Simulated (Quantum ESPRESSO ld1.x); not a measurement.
Question: These are the eigenvalues of the occupied orbitals of an atom or ion with whole-number occupations (eV). Method: non-relativistic Kohn-Sham, RPBE, spin-unpolarised, spherical densities, point nucleus; computed with ld1.x of Quantum ESPRESSO 7.5.

orbital  eigenvalue
1s         -89441.1
2s         -15333.1
2p         -14802.5
3s         -3795.41
3p         -3539.61
3d         -3062.34
4s         -935.073
4p         -819.816
4d         -605.994
4f         -312.610
5s         -216.362
5p         -174.399
5d         -102.959
6s         -57.9744
6p         -46.3796

Which element is it, and in what charge state? The configuration may be excited.

Answer: Z = 87, francium, charge +4: Fr4+ in [Hg] 6p3. The list shows which subshells hold electrons but not how many an open one holds; the 1s level, -3286.9 hartree, gives Z - s = 81.1 by -(Z - s)^2/2, which with screening narrows Z to a few neighbours, and the depths of the outer levels then fix element, charge and occupations together.

Time and hardware: the calculation behind this took 1.5 s of wall time on one thread (processor not recorded).
